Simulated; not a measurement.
Computed with an electronic-structure code on PBE0-D4/def2-TZVP structures; ΔE is electronic, products minus reactants. CBS: MP2 limit from def2 TZ/QZ plus the TZ coupled-cluster correction, frozen cores. DFT in def2-TZVPP. B3LYP here is the variant with VWN-RPA as its local correlation; programs differ in this. Each species was taken in one conformer, which may not be the lowest.

`[SiH3][Si]1([SiH3])BC1` + `CCB(O)S` → `CCB(S)O[SiH3]` + `[SiH3][SiH]1BC1`  (cleavage of the Si–Si bond)

(1) Is it downhill or uphill in electronic energy at CCSD(T)/CBS, and by how much? (Best estimate.)

(2) What do these levels give: ωB97M-V, B3LYP, HF/def2-TZVPP, MP2/def2-TZVPP, HF/def2-QZVPP, MP2/def2-QZVPP? (Estimate.)

Largest T1 diagnostic among the species: 0.015.

Results:

(1) Computed: Downhill: ΔE = -0.72 eV.

(2) Computed: ωB97M-V -0.76, B3LYP -0.74, HF/def2-TZVPP -0.99, MP2/def2-TZVPP -0.76, HF/def2-QZVPP -1.02, MP2/def2-QZVPP -0.77 eV.

From PBE to PBE0 (25 % exact exchange), in def2-TZVPP and without D4, ΔE moves by −0.08 eV. In def2-TZVPP, CCSD(T) changes the Hartree–Fock value by +0.28 eV (the triples alone add +0.05 eV) and MP2 changes it by +0.24 eV.

Wall times of runs on species here: CCSD(T)/def2-TZVPP single point (4 runs), 6 s to 7.4 min each. They ran on 2 to 4 threads of various AMD EPYC, Arm Neoverse and Intel Xeon processors, plus one NVIDIA H100 GPU for one of the runs. Shared hosts and GPUs; development build.
